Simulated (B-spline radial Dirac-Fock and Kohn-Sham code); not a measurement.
**Magnetic form factor of the 3d shell of Sg⁸⁵⁺**

System: seaborgium as Sg⁸⁵⁺ in the configuration [Ar] 3d3 (predicted ground configuration).

These are calculated numbers from a radial finite-basis atomic code; the model is configuration-average Dirac-Fock orbitals. ⟨j_K⟩ is the integral of the 3d radial density with the spherical Bessel function j_K(4πsr), s = sin θ/λ.

| s (Å⁻¹) | ⟨j0⟩ | ⟨j2⟩ | ⟨j4⟩ |
| --- | --- | --- | --- |
| 0 | 1.0000 | 0.0000 | 0.0000 |
| 0.05 | 0.9998 | 0.0001 | 0.0000 |
| 0.1 | 0.9990 | 0.0004 | 0.0000 |
| 0.15 | 0.9978 | 0.0009 | 0.0000 |
| 0.2 | 0.9960 | 0.0016 | 0.0000 |
| 0.25 | 0.9938 | 0.0025 | 0.0000 |
| 0.3 | 0.9911 | 0.0036 | 0.0000 |
| 0.35 | 0.9879 | 0.0048 | 0.0000 |
| 0.4 | 0.9842 | 0.0063 | 0.0000 |
| 0.45 | 0.9801 | 0.0079 | 0.0000 |
| 0.5 | 0.9755 | 0.0098 | 0.0000 |
| 0.6 | 0.9649 | 0.0139 | 0.0001 |
| 0.7 | 0.9525 | 0.0188 | 0.0001 |
| 0.8 | 0.9384 | 0.0243 | 0.0002 |
| 0.9 | 0.9227 | 0.0304 | 0.0004 |
| 1 | 0.9054 | 0.0370 | 0.0006 |
| 1.1 | 0.8867 | 0.0442 | 0.0008 |
| 1.2 | 0.8666 | 0.0517 | 0.0012 |
| 1.4 | 0.8230 | 0.0679 | 0.0021 |
| 1.6 | 0.7753 | 0.0851 | 0.0035 |

Radial moments of the shell: ⟨r²⟩ = 0.01348, ⟨r⁴⟩ = 0.0003038, ⟨r⁶⟩ = 1.028e-05 in powers of bohr.
